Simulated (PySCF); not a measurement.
**Shapes and spin states of CmH₃**

Level of theory: PBE/[Cm Stuttgart RSC 1997 with ECP60, H def2-TZVP], scalar-relativistic core potentials, density fitting, no spin–orbit coupling, PySCF.

Relaxations began from a few typed shapes and spin states; open shells are unrestricted. The search is not exhaustive: other isomers or separated fragments can lie lower, and high-lying points may rest on an excited occupation.

```json
{"spin": "octet", "group": "C3v", "bonds": "Cm–H 1.994 Å (×3)", "angles": "H–Cm–H 101.3° (×3)", "imaginary modes (cm⁻¹)": "none", "ΔE (kJ/mol)": "0.0", "ΔE with ZPE (kJ/mol)": "0.0"}
{"spin": "octet", "group": "D3h", "bonds": "Cm–H 2.036 Å (×3)", "angles": "H–Cm–H 120.0° (×3)", "imaginary modes (cm⁻¹)": "323i", "ΔE (kJ/mol)": "23.0", "ΔE with ZPE (kJ/mol)": "–"}
{"spin": "broken-symmetry Ms = 5/2 (⟨S²⟩ 9.75)", "group": "Cs", "bonds": "Cm–H 1.998 Å, Cm–H 2.018 Å (×2)", "angles": "H–Cm–H 103.0° (×2), H–Cm–H 104.6°", "imaginary modes (cm⁻¹)": "none", "ΔE (kJ/mol)": "185.4", "ΔE with ZPE (kJ/mol)": "182.6"}
```

The lowest minimum found is the octet C3v: Cm–H 1.994 Å (×3); H–Cm–H 101.3° (×3).

Formally Cm is in oxidation state +3, with 7 electrons left for the f, d and s shells; the Mulliken f population is 7.18 and the spin on Cm 7.13.

For the lowest minimum: with open d or f shells other occupations or spin states may lie lower. The pruned grid is coarse for the open f shell: energies are uncertain by about 2 kJ/mol and soft modes are noisy. With an element this heavy the missing spin–orbit coupling can shift these numbers.

Timing: 3 timed runs behind this (inputs of 4 atoms) needed 23 to 63 s of wall time each, on 4 threads (processor not recorded).
